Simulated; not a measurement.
Harmonic frequencies (cm⁻¹) at PBE0-D4/def2-TZVP from the program: 19, 26, 28, 109, 124, 170, 363, 375, 392, 414, 462, 500, 535, 741, 1152, 1157, 1420, 1421, 1422, 1426, 2993, 2996, 3065, 3072, 3076, 3084, 4004.

Each molecule was computed in one conformer, which needn't be the lowest.

Task: Which molecule is it?
A. `[CH3][Sc]([CH3])[F]`
B. `[CH3][Sc]([CH3])[Cl]`
C. `[CH3][Sc]([Cl])[O][SiH3]`
D. `[CH3][Sc]([CH3])[OH]`

Result: D.

Wall times of runs on species here: PBE0-D4/def2-TZVP vibrational analysis (4 runs), 76 s to 2.1 min each. They ran on 2 to 4 threads of AMD EPYC 7R13 or Arm Neoverse V2, plus one NVIDIA H100 GPU for one of the runs. Shared hosts and GPUs; development build.
